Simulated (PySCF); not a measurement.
Compound: ReCp(CO)2(AsH3), C7H8AsO2Re (singlet state).
Geometry (PBE0-D3(BJ)/def2-SVP, Å), atoms numbered from 1 in this order:
```
atom  x, y, z in Å
Re1    0.138    0.291   -0.347
C2    -0.020    1.360    1.649
C3     1.209    0.638    1.624
C4     0.905   -0.761    1.578
C5    -0.515   -0.886    1.556
C6    -1.094    0.410    1.620
H7    -0.124    2.441    1.724
H8     2.205    1.074    1.671
H9     1.624   -1.578    1.584
H10   -1.069   -1.825    1.527
H11   -2.157    0.639    1.656
C12    1.708    0.466   -1.414
O13    2.702    0.586   -1.997
C14   -0.693    1.673   -1.363
O15   -1.211    2.556   -1.906
As16  -0.715   -1.375   -1.908
H17   -2.188   -1.748   -1.898
H18   -0.182   -2.797   -1.867
H19   -0.586   -1.170   -3.403
```

Computed at PBE0/pcSseg-1 (def2-TZVP on Re) (PySCF, non-relativistic but for the core potentials past Kr), with Q(17O) = −0.0256 b, Q(75As) = 0.314 b: O13, 17O (I = 5/2): χzz = 0.979 MHz, η = 0.344; O15, 17O (I = 5/2): χzz = 0.990 MHz, η = 0.371; As16, 75As (I = 3/2): χzz = -135.6 MHz, η = 0.030.

(1) Find the zero-field quadrupole resonance frequencies of 17O at O13.

(2) Where would the pure quadrupole (NQR) lines of 17O at O15 fall for the rigid, isolated species?

(3) Where would the pure quadrupole (NQR) lines of 75As at As16 fall for the rigid, isolated species?

## Answers

(1) From the eigenvalues of H = χ/[4I(2I − 1)] × [3Iz² − I(I + 1) + η(Ix² − Iy²)], steps between neighbouring levels, labelled as for η = 0: ±1/2↔±3/2 0.165 MHz, ±3/2↔±5/2 0.287 MHz (oxygen bonded to C).

(2) From the eigenvalues of H = χ/[4I(2I − 1)] × [3Iz² − I(I + 1) + η(Ix² − Iy²)], steps between neighbouring levels, labelled as for η = 0: ±1/2↔±3/2 0.169 MHz, ±3/2↔±5/2 0.290 MHz (oxygen bonded to C).

(3) From ν = (|χ|/2)√(1 + η²/3): ν = 67.80 MHz (arsenic bonded to Re and 3 H).

In a crystal, neighbours and librations shift these lines. Atoms past krypton carry effective core potentials; spin–orbit coupling is left out. The calculation is non-relativistic apart from the core potentials, for arsenic too. The basis is small and wasn't made for field gradients, so the couplings can be 20 % off.

The run behind these numbers computed NMR shieldings as well. On an Arm Neoverse V1 with one thread, shared host, this took 1.9 min (grids of density and orbitals included) and 1.6 GiB of memory at its peak.
